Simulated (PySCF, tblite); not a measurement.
Isomers of C6H11NOSi, one GFN2-xTB conformer each. Single-point energies are computed at PBE0/pcSseg-1 (PySCF, gas phase, no added dispersion term), electronic only.

```csv
SMILES,GFN2-xTB relative energy (kJ/mol)
C[SiH2]OC/C=C/CC#N,117.2
C=CNC(=O)[C@H]1CC[SiH2]1,150.3
C=C(C#N)C[SiH2]COC,287.8
C=CCC[C@@H](C#N)O[SiH3],105.3
CO[C@@H]1[C@@H]([SiH3])[C@@H]1CC#N,234.4
CCCO[SiH2]/C=C/C#N,114.9
C=CC[C@H](C#N)CO[SiH3],95.5
N#CC[C@@H]1CC[SiH2]OC1,0.0
```

Conformers: `[CH3:1][SiH2:2][O:3][CH2:4]/[CH:5]=[CH:6]/[CH2:7][C:8]#[N:9]` with C1–Si2–O3–C4 180°, Si2–O3–C4–C5 179°, O3–C4–C5–C6 -126°, C5–C6–C7–C8 120°; `[CH2:1]=[CH:2][NH:3][C:4](=[O:5])[C@H:6]1[CH2:7][CH2:8][SiH2:9]1` with C1–C2–N3–C4 -178°, C2–N3–C4–O5 -1°, N3–C4–C6–C7 166°, C4–C6–C7–C8 124°, C6–C7–C8–Si9 -9°, C7–C8–Si9–C6 7°, C4–C6–Si9–C8 -124°; `[CH2:1]=[C:2]([C:3]#[N:4])[CH2:5][SiH2:6][CH2:7][O:8][CH3:9]` with C1–C2–C5–Si6 -99°, C2–C5–Si6–C7 -61°, C5–Si6–C7–O8 -56°, Si6–C7–O8–C9 169°; `[CH2:1]=[CH:2][CH2:3][CH2:4][C@@H:5]([C:6]#[N:7])[O:8][SiH3:9]` with C1–C2–C3–C4 -120°, C2–C3–C4–C5 -179°, C3–C4–C5–C6 61°, C4–C5–O8–Si9 170°; `[CH3:1][O:2][C@@H:3]1[C@@H:4]([SiH3:5])[C@@H:6]1[CH2:7][C:8]#[N:9]` with C1–O2–C3–C4 164°, C4–C6–C7–C8 -160°; `[CH3:1][CH2:2][CH2:3][O:4][SiH2:5]/[CH:6]=[CH:7]/[C:8]#[N:9]` with C1–C2–C3–O4 180°, C2–C3–O4–Si5 180°, C3–O4–Si5–C6 180°, O4–Si5–C6–C7 0°; `[CH2:1]=[CH:2][CH2:3][C@H:4]([C:5]#[N:6])[CH2:7][O:8][SiH3:9]` with C1–C2–C3–C4 115°, C2–C3–C4–C5 59°, C3–C4–C7–O8 -65°, C4–C7–O8–Si9 158°; `[N:1]#[C:2][CH2:3][C@@H:4]1[CH2:5][CH2:6][SiH2:7][O:8][CH2:9]1` with C2–C3–C4–C5 60°, C3–C4–C5–C6 168°, C4–C5–C6–Si7 54°, C5–C6–Si7–O8 -35°, C6–Si7–O8–C9 34°.

Problem. What does PBE0/pcSseg-1 give for the same structures?

Solution. 
| SMILES | PBE0/pcSseg-1 E (Eh) | PBE0/pcSseg-1 (kJ/mol) | GFN2-xTB (kJ/mol) | point group |
| --- | --- | --- | --- | --- |
| N#CC[C@@H]1CC[SiH2]OC1 | -654.14329 | 0.0 | 0.0 | C1 |
| CCCO[SiH2]/C=C/C#N | -654.11373 | 77.6 | 114.9 | Cs |
| C[SiH2]OC/C=C/CC#N | -654.11330 | 78.7 | 117.2 | C1 |
| C=CNC(=O)[C@H]1CC[SiH2]1 | -654.10772 | 93.4 | 150.3 | C1 |
| C=CC[C@H](C#N)CO[SiH3] | -654.09419 | 128.9 | 95.5 | C1 |
| C=CCC[C@@H](C#N)O[SiH3] | -654.08962 | 140.9 | 105.3 | C1 |
| C=C(C#N)C[SiH2]COC | -654.06541 | 204.5 | 287.8 | C1 |
| CO[C@@H]1[C@@H]([SiH3])[C@@H]1CC#N | -654.05698 | 226.6 | 234.4 | C1 |

Both levels put the same isomer lowest; measured from each level's own lowest isomer, the values differ by up to 83.3 kJ/mol (C=C(C#N)C[SiH2]COC: 287.8 against 204.5). As drawn, the lowest has an Si–O bond, which the highest lacks; the highest has a three-membered ring, which the lowest lacks. Neighbours about 10 kJ/mol apart or less (CCCO[SiH2]/C=C/C#N and C[SiH2]OC/C=C/CC#N) can change places with a better method, another conformer or zero-point energy.

Problem. Which frontier levels, dipoles and rotational constants go with these structures?

Solution. 
| SMILES | HOMO (eV, PBE0/pcSseg-1) | LUMO (eV) | dipole (D) | A, B, C (MHz) |
| --- | --- | --- | --- | --- |
| N#CC[C@@H]1CC[SiH2]OC1 | -7.87 | 0.42 | 3.64 | 2769, 850.6, 785.1 |
| CCCO[SiH2]/C=C/C#N | -8.20 | -1.76 | 5.32 | 2464, 517.4, 433.2 |
| C[SiH2]OC/C=C/CC#N | -7.99 | -0.39 | 3.69 | 6193, 368.5, 355.5 |
| C=CNC(=O)[C@H]1CC[SiH2]1 | -6.56 | -0.28 | 3.36 | 3241, 721.7, 648.6 |
| C=CC[C@H](C#N)CO[SiH3] | -7.90 | -0.19 | 3.44 | 1885, 847.9, 653.1 |
| C=CCC[C@@H](C#N)O[SiH3] | -7.75 | -0.24 | 3.04 | 2727, 585.4, 501.9 |
| C=C(C#N)C[SiH2]COC | -7.40 | -1.38 | 2.75 | 1747, 1097, 748.5 |
| CO[C@@H]1[C@@H]([SiH3])[C@@H]1CC#N | -7.46 | 0.57 | 2.78 | 2059, 817.5, 636.4 |

Problem. What happens when harmonic zero-point energies from GFN2-xTB frequencies are added?

Solution. 
```json
{"SMILES": "N#CC[C@@H]1CC[SiH2]OC1", "ZPE (kJ/mol)": "416.1", "electronic (kJ/mol)": "0.0", "with ZPE (kJ/mol)": "0.0"}
{"SMILES": "CCCO[SiH2]/C=C/C#N", "ZPE (kJ/mol)": "404.8", "electronic (kJ/mol)": "77.6", "with ZPE (kJ/mol)": "66.2"}
{"SMILES": "C[SiH2]OC/C=C/CC#N", "ZPE (kJ/mol)": "400.8", "electronic (kJ/mol)": "78.7", "with ZPE (kJ/mol)": "63.4"}
{"SMILES": "C=CNC(=O)[C@H]1CC[SiH2]1", "ZPE (kJ/mol)": "407.9", "electronic (kJ/mol)": "93.4", "with ZPE (kJ/mol)": "85.1"}
{"SMILES": "C=CC[C@H](C#N)CO[SiH3]", "ZPE (kJ/mol)": "398.7", "electronic (kJ/mol)": "128.9", "with ZPE (kJ/mol)": "111.5"}
{"SMILES": "C=CCC[C@@H](C#N)O[SiH3]", "ZPE (kJ/mol)": "398.4", "electronic (kJ/mol)": "140.9", "with ZPE (kJ/mol)": "123.2"}
{"SMILES": "C=C(C#N)C[SiH2]COC", "ZPE (kJ/mol)": "399.3", "electronic (kJ/mol)": "204.5", "with ZPE (kJ/mol)": "187.7"}
{"SMILES": "CO[C@@H]1[C@@H]([SiH3])[C@@H]1CC#N", "ZPE (kJ/mol)": "398.0", "electronic (kJ/mol)": "226.6", "with ZPE (kJ/mol)": "208.5"}
```

The zero-point energies span 18.1 kJ/mol. The lowest isomer stays, but the order above it changes.

Wall time of the runs with 20 atoms in the input: PBE0/pcSseg-1 NMR shielding in PySCF (8 runs), 23 s to 2.5 min each. They ran on one thread of various AMD EPYC, Arm Neoverse and Intel Xeon processors. Each time covers all that its run computed. The hosts were shared, so the times are rough.
